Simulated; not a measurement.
`[OH][GeH]([GeH3])[GeH3]` + `NC[SiH3]` → `N[CH]([SiH3])[GeH3]` + `[OH][GeH2][GeH3]`  (formal exchange of groups at a Ge–Ge bond)

Calculated with an electronic-structure code (gas phase, PBE0-D4/def2-TZVP geometries, no zero-point term in ΔE). CBS: MP2 limit from def2 TZ/QZ plus the TZ coupled-cluster correction, frozen cores. For Ge outer-core shells are correlated without core-valence functions, which leaves a few kJ/mol of doubt a bond. Scalar relativity is left out up to krypton. Each species was taken in one conformer, which may not be the lowest.

`[OH][GeH]([GeH3])[GeH3]`:

Z-matrix (Å, degrees):
```
Ge
Ge 1 2.423
Ge 1 2.435 2 113.6
O 1 1.796 2 104.0 3 118.9
H 1 1.550 2 111.5 3 -124.3
H 2 1.538 1 109.1 3 61.5
H 2 1.536 1 109.7 3 -57.6
H 2 1.536 1 110.7 3 -178.5
H 3 1.539 1 110.2 2 170.2
H 3 1.539 1 110.3 2 -69.9
H 3 1.537 1 110.3 2 50.3
H 4 0.960 1 112.3 2 171.9
```

`NC[SiH3]`:

Cartesian coordinates in Å:
```
N -1.117 0.801 0.634
C 0.133 0.690 -0.109
Si 0.704 -1.104 -0.152
H -1.856 0.281 0.179
H -1.424 1.764 0.696
H 0.907 1.261 0.415
H 0.100 1.089 -1.136
H -0.384 -1.955 -0.710
H 1.035 -1.591 1.211
H 1.902 -1.237 -1.027
```

`N[CH]([SiH3])[GeH3]`:

```xyz
13

N     0.570   -1.537    0.134
C     0.510   -0.078    0.099
Si    0.009    0.491   -1.620
Ge   -0.817    0.524    1.427
H     0.850   -1.881    1.044
H     1.228   -1.900   -0.544
H     1.454    0.429    0.358
H    -1.378    0.066   -1.941
H     0.932   -0.106   -2.628
H     0.104    1.974   -1.704
H    -0.473   -0.138    2.777
H    -2.233    0.102    1.008
H    -0.754    2.053    1.588
```

`[OH][GeH2][GeH3]`:

Z-matrix (Å, degrees):
```
Ge
Ge 1 2.430
O 1 1.789 2 110.1
H 1 1.535 2 112.5 3 115.1
H 1 1.545 2 110.9 3 -121.1
H 2 1.538 1 110.5 3 176.8
H 2 1.539 1 109.7 3 57.4
H 2 1.536 1 110.6 3 -62.5
H 3 0.960 1 112.4 2 -65.4
```

| species | CCSD(T)/CBS(def2) energy (Eh) |
| --- | --- |
| `[OH][GeH]([GeH3])[GeH3]` | -6308.34567 |
| `NC[SiH3]` | -386.02732 |
| `N[CH]([SiH3])[GeH3]` | -2463.33521 |
| `[OH][GeH2][GeH3]` | -4231.02019 |

Problem. Work out ΔE.

Solution. ΔE = (-2463.33521) + (-4231.02019) − (-6308.34567) − (-386.02732) = 0.01759 Eh = +46.2 kJ/mol.

Largest T1 diagnostic among the species: 0.012.

The D4 term adds −3.7 kJ/mol with B3LYP and −1.8 kJ/mol with PBE0; it sums over pairs of atoms, weighted by their polarisabilities, and B3LYP, whose exchange is more repulsive, gets the larger term. In def2-TZVPP, CCSD(T) changes the Hartree–Fock value by −6.1 kJ/mol (the triples alone add −1.5 kJ/mol) and MP2 changes it by −8.3 kJ/mol.

B3LYP here is the variant with VWN-RPA as its local correlation; programs differ in this.

Wall times of runs on species here (9 to 13 atoms): PBE0-D4/def2-TZVPP single point (4 runs), 1.9 to 28 s each on 2 to 4 threads; PBE0-D4/def2-TZVP relaxation (4 runs), 18 to 45 s each on 2 to 4 threads, plus one NVIDIA H100 GPU for one of the runs; CCSD(T)/def2-TZVPP single point (4 runs), 22 s to 2.9 min each on 2 to 4 threads, plus one NVIDIA H100 GPU for one of the runs; PBE0-D4/def2-TZVP vibrational analysis (2 runs), 81 s to 1.8 min each on 2 to 4 threads. They ran on Arm Neoverse V2 or Intel Xeon Platinum 8259CL (where recorded). Some hosts and some GPUs were shared, and the program was a development build.
